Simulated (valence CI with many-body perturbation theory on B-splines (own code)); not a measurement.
## Rf53+: calculated level list

Computed by valence CI with perturbative core correlation (CI+MBPT): five valence electrons over a frozen Dirac-Fock core [Kr] 4d10, a basis of 7 s, 7 p, 7 d, 7 f, 4 g, 2 h functions for each j, with the one-electron correlation potential Σ1 (screened to all orders), the two-electron term Σ2, the three-electron term Σ3, Breit, model QED; selected single and double excitations, second order for the rest, scaled by the run's own slope (own B-spline code, finite nucleus).

The last digits are not significant, and no measured levels were compared; by estimate large intervals hold to a few tenths of a per cent, small ones and those within an open d or f shell to about a per cent. Among the levels kept, up to 480 cm⁻¹ of a level comes from second order outside the variational space, and about a tenth of that is noise between levels of different J, which matters for small intervals. Only levels of the ground parity were solved; by the run's estimate the other parity begins above the list, which can be wrong where configurations are misplaced. The start configuration was taken from a lighter ion of the sequence.

Levels 1 to 45 of 50, with energies above the lowest level, (4f5/2^5) J=5/2. "Leading %" is the weight of the configuration and term that name the level; weights of strongly mixed levels are sums over their largest components and can fall short. In the jj column 3d3/2^4 stands for four electrons in 3d with j = 3/2.

```csv
No.,Configuration,Term,J,E (cm⁻¹),Leading %,Second component,g,Leading jj
1,4f5,4G°,5/2,0,34,22 % 4f5 2F°,0.763,4f5/2^5 (97 %)
2,4f5,4G°,7/2,191180,39,38 % 4f5 6H°,0.978,4f5/2^4 4f7/2 (97 %)
3,4f5,6H°,5/2,204050,31,15 % 4f5 4D°,0.907,4f5/2^4 4f7/2 (95 %)
4,4f5,4F°,3/2,212000,38,30 % 4f5 6F°,0.833,4f5/2^4 4f7/2 (98 %)
5,4f5,4D°,1/2,229990,36,34 % 4f5 6F°,-0.036,4f5/2^4 4f7/2 (95 %)
6,4f5,2L°,15/2,236820,29,23 % 4f5 2K°,0.987,4f5/2^4 4f7/2 (98 %)
7,4f5,2H°,9/2,245150,23,20 % 4f5 6H°,1.000,4f5/2^4 4f7/2 (93 %)
8,4f5,4I°,11/2,258100,20,20 % 4f5 2I°,0.995,4f5/2^4 4f7/2 (95 %)
9,4f5,2K°,13/2,264050,23,21 % 4f5 4L°,0.987,4f5/2^4 4f7/2 (94 %)
10,4f5,2G°,7/2,279510,19,16 % 4f5 6F°,1.055,4f5/2^4 4f7/2 (87 %)
11,4f5,2G°,9/2,303640,17,17 % 4f5 2H°,1.062,4f5/2^4 4f7/2 (88 %)
12,4f5,2D°,5/2,321500,18,17 % 4f5 2F°,1.227,4f5/2^4 4f7/2 (91 %)
13,4f5,2H°,11/2,333220,24,22 % 4f5 4G°,1.088,4f5/2^4 4f7/2 (88 %)
14,4f5,4P°,3/2,342880,26,20 % 4f5 2P°,1.474,4f5/2^4 4f7/2 (95 %)
15,4f5,6H°,9/2,414760,38,19 % 4f5 4G°,1.036,4f5/2^3 4f7/2^2 (93 %)
16,4f5,6F°,5/2,424630,34,25 % 4f5 2F°,0.914,4f5/2^3 4f7/2^2 (96 %)
17,4f5,4M°,15/2,433240,35,32 % 4f5 4I°,1.052,4f5/2^3 4f7/2^2 (98 %)
18,4f5,4D°,7/2,436660,19,18 % 4f5 2G°,1.165,4f5/2^3 4f7/2^2 (50 %)
19,4f5,4F°,3/2,437090,46,32 % 4f5 6F°,0.767,4f5/2^3 4f7/2^2 (97 %)
20,4f5,6H°,11/2,438100,40,24 % 4f5 4K°,1.043,4f5/2^3 4f7/2^2 (90 %)
21,4f5,2F°,7/2,438170,17,16 % 4f5 2G°,1.137,4f5/2^3 4f7/2^2 (52 %)
22,4f5,2P°,1/2,441320,49,44 % 4f5 6F°,0.187,4f5/2^3 4f7/2^2 (94 %)
23,4f5,4L°,13/2,445240,31,29 % 4f5 6H°,1.045,4f5/2^3 4f7/2^2 (93 %)
24,4f5,4M°,17/2,450150,52,20 % 4f5 2L°,1.016,4f5/2^3 4f7/2^2 (99 %)
25,4f5,4F°,5/2,463440,18,16 % 4f5 4P°,1.157,4f5/2^3 4f7/2^2 (89 %)
26,4f5,4G°,7/2,468640,37,16 % 4f5 4H°,0.981,4f5/2^3 4f7/2^2 (93 %)
27,4f5,6F°,9/2,472770,28,23 % 4f5 4I°,1.079,4f5/2^3 4f7/2^2 (88 %)
28,4f5,4L°,15/2,479310,48,22 % 4f5 4K°,1.002,4f5/2^3 4f7/2^2 (97 %)
29,4f5,2N°,19/2,481770,37,28 % 4f5 4M°,1.024,4f5/2^3 4f7/2^2 (96 %)
30,4f5,2N°,21/2,482490,47,34 % 4f5 2O°,1.026,4f5/2^3 4f7/2^2 (99 %)
31,4f5,4P°,3/2,483090,38,21 % 4f5 6P°,1.581,4f5/2^3 4f7/2^2 (95 %)
32,4f5,4H°,9/2,483370,34,22 % 4f5 4G°,1.034,4f5/2^3 4f7/2^2 (94 %)
33,4f5,2M°,17/2,488830,52,28 % 4f5 2L°,0.996,4f5/2^3 4f7/2^2 (98 %)
34,4f5,2H°,11/2,489500,24,24 % 4f5 4I°,1.008,4f5/2^3 4f7/2^2 (95 %)
35,4f5,4K°,13/2,490640,33,25 % 4f5 2K°,1.000,4f5/2^3 4f7/2^2 (97 %)
36,4f5,2K°,13/2,496340,32,22 % 4f5 4K°,1.011,4f5/2^3 4f7/2^2 (97 %)
37,4f5,6F°,11/2,505620,26,22 % 4f5 2I°,1.120,4f5/2^3 4f7/2^2 (83 %)
38,4f5,4I°,9/2,505670,22,21 % 4f5 4F°,1.046,4f5/2^3 4f7/2^2 (96 %)
39,4f5,4G°,5/2,509910,38,26 % 4f5 4F°,0.846,4f5/2^3 4f7/2^2 (94 %)
40,4f5,2K°,15/2,521540,40,23 % 4f5 4I°,1.063,4f5/2^3 4f7/2^2 (97 %)
41,4f5,2F°,7/2,523860,24,22 % 4f5 4F°,1.128,4f5/2^3 4f7/2^2 (91 %)
42,4f5,4G°,5/2,529170,41,21 % 4f5 6P°,1.075,4f5/2^3 4f7/2^2 (95 %)
43,4f5,2H°,11/2,533530,35,22 % 4f5 2I°,0.985,4f5/2^3 4f7/2^2 (95 %)
44,4f5,2D°,3/2,540150,29,18 % 4f5 4F°,1.240,4f5/2^3 4f7/2^2 (97 %)
45,4f5,4H°,7/2,540300,34,28 % 4f5 2G°,0.884,4f5/2^3 4f7/2^2 (95 %)
```

Where two levels of one J and parity lie close, their mixing, g and order are uncertain.

The ionisation energy to 4f4 3H_4 of the next ion comes out as 3049.4 eV. All 50 levels together are meant to be complete up to 570380 cm⁻¹.

Cost: the calculation behind this needed 7.2 min of wall time on one thread of Intel Xeon at 2.3 GHz. The host was shared with other jobs, which can slow a run.
